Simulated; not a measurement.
Consider the redistribution: `[CH3][GeH]([CH3])[SiH3]` + `Cl[SiH2]Br` → `[CH3][GeH]([SiH3])[Cl]` + `C[SiH2]Br`.

Gas-phase electronic energies from the program, PBE0-D4/def2-TZVP geometries. CCSD(T)/CBS is the MP2 limit (def2-TZVPP, def2-QZVPP) plus CCSD(T) − MP2 in def2-TZVPP, frozen cores. DFT in def2-TZVPP. B3LYP here is the variant with VWN-RPA as its local correlation; programs differ in this. For Br, Ge outer-core shells are correlated without core-valence functions, which leaves a few kJ/mol of doubt a bond. Scalar relativity is left out up to krypton.

Task: Is it downhill or uphill in electronic energy at CCSD(T)/CBS, and by how much? (Estimate.)

Result: the program gave: Downhill: ΔE = -4.7 kJ/mol.

Task: What do these levels give: PBE-D4, ωB97M-V, r2SCAN, B3LYP, HF/def2-QZVPP, SCS-MP2/def2-QZVPP? (Best estimate.)

Result: The calculation gave: PBE-D4 -7.9, ωB97M-V -9.0, r2SCAN -9.0, B3LYP -11.4, HF/def2-QZVPP -18.7, SCS-MP2/def2-QZVPP -5.4 kJ/mol.

Largest T1 diagnostic among the species: 0.011.

In def2-TZVPP, CCSD(T) changes the Hartree–Fock value by +13.5 kJ/mol (the triples alone add +1.2 kJ/mol) and MP2 changes it by +15.7 kJ/mol.

Wall times of runs on species here: PBE0-D4/def2-TZVP vibrational analysis (3 runs), 38 s to 3.1 min each. They ran on 2 to 4 threads of Arm Neoverse V1 (where recorded). Some shared hosts; development build.
